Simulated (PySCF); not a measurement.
Isomers of C6H14OSi, one conformer each; single-point electronic energies without zero-point terms and without any empirical dispersion term.

Level: PBE0/pcSseg-1 in PySCF, non-relativistic, each on one gas-phase PBE0-D3(BJ)/def2-SVP geometry that isn't relaxed in the solvent. The solvent is an IEF-PCM continuum (van der Waals radii × 1.2). The model holds no explicit solvent molecules, cavitation or dispersion.

| isomer | relative energy, gas (kcal/mol) | dipole (D) |
| --- | --- | --- |
| `[C@@H]1(CC)OCC[SiH2]C1` | 0.0 | 0.56 |
| `CC(C)OC1C[SiH2]C1` | 18.4 | 1.05 |

Question: How do the relative energies look in water (ε = 78.36)?

Answer: 
```
                  isomer  relative energy, solvent (kcal/mol)  E(solvent) − E(gas) (kcal/mol)  dipole in solvent (D)
`[C@@H]1(CC)OCC[SiH2]C1`                                  0.0                            -2.6                   0.91
     `CC(C)OC1C[SiH2]C1`                                 18.1                            -2.9                   1.58
```

The order is unchanged. Conformers: `[CH3:1][CH2:2][C@H:3]1[CH2:4][SiH2:5][CH2:6][CH2:7][O:8]1` with C1–C2–C3–C4 177°, C2–C3–C4–Si5 175°, C3–C4–Si5–C6 -40°, C4–Si5–C6–C7 39°, Si5–C6–C7–O8 -55°; `[CH3:1][CH:2]([CH3:3])[O:4][CH:5]1[CH2:6][SiH2:7][CH2:8]1` with C1–C2–O4–C5 -73°, C2–O4–C5–C6 -150°, O4–C5–C6–Si7 -147°, C5–C6–Si7–C8 18°, C6–Si7–C8–C5 -18°, O4–C5–C8–Si7 143°. `CC(C)OC1C[SiH2]C1` gains most from the continuum, and it has the largest gas-phase dipole. The gains span 0.3 kcal/mol, the gas-phase energies 18.4 kcal/mol.

Time and hardware: 4 timed runs behind this (PBE0/pcSseg-1 NMR shielding; inputs of 22 atoms) needed 66 to 70 s of wall time each, on one thread of Arm Neoverse N1. The hosts were shared, so the times are rough.
